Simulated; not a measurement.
Relaxation of C2H7BClN (12 atoms, charge 0, multiplicity 1), to a largest force component of 0.02 eV/Å in at most 40 steps.

Method: RKS B3LYP-D4/STO-3G.

```xyz
12
Properties=species:S:1:pos:R:3
C -1.336 0.533 0.629
C 0.115 0.691 0.380
Cl 0.898 1.228 1.860
B 0.807 -0.696 -0.077
N 1.424 -0.847 -1.442
H -1.792 1.580 0.921
H -1.873 0.264 -0.311
H -1.563 -0.142 1.414
H 0.310 1.466 -0.370
H 0.661 -1.639 0.671
H 1.709 -1.836 -1.503
H 0.716 -0.657 -2.139
```

Where does it end, and by what steps?

The forces met the threshold. Limits of this set-up: minimal basis. After 15 steps the energy has fallen by 1.499 eV; H12 moved furthest, 1.02 Å.

```
step  energy less start (eV)  largest force component (eV/Å)  accepted
   0                  0.0000                           4.934       yes
   1                 -0.9046                           2.608       yes
   2                 -1.1675                           2.044       yes
   3                 -1.2987                           1.608       yes
   4                 -1.4024                           0.761       yes
   5                 -1.4021                           0.876        no
   6                 -1.4757                           0.334       yes
   7                 -1.4812                           0.221       yes
   8                 -1.4854                           0.199       yes
   9                 -1.4900                           0.429       yes
  10                 -1.4961                           0.216       yes
  11                 -1.4983                           0.131       yes
  12                 -1.4984                           0.123       yes
  13                 -1.4987                           0.107       yes
  14                 -1.4992                           0.028       yes
  15                 -1.4992                           0.011       yes
```

```xyz
12
Properties=species:S:1:pos:R:3
C -1.465 0.600 0.764
C -0.027 0.602 0.177
Cl 1.159 1.277 1.476
B 0.589 -0.829 -0.169
N 1.385 -0.983 -1.290
H -1.769 1.612 1.073
H -2.167 0.242 -0.008
H -1.528 -0.073 1.632
H 0.040 1.333 -0.652
H 0.389 -1.749 0.527
H 1.853 -1.876 -1.548
H 1.619 -0.212 -1.950
```

Run time: 37 s on 1 CPU thread of a shared host.
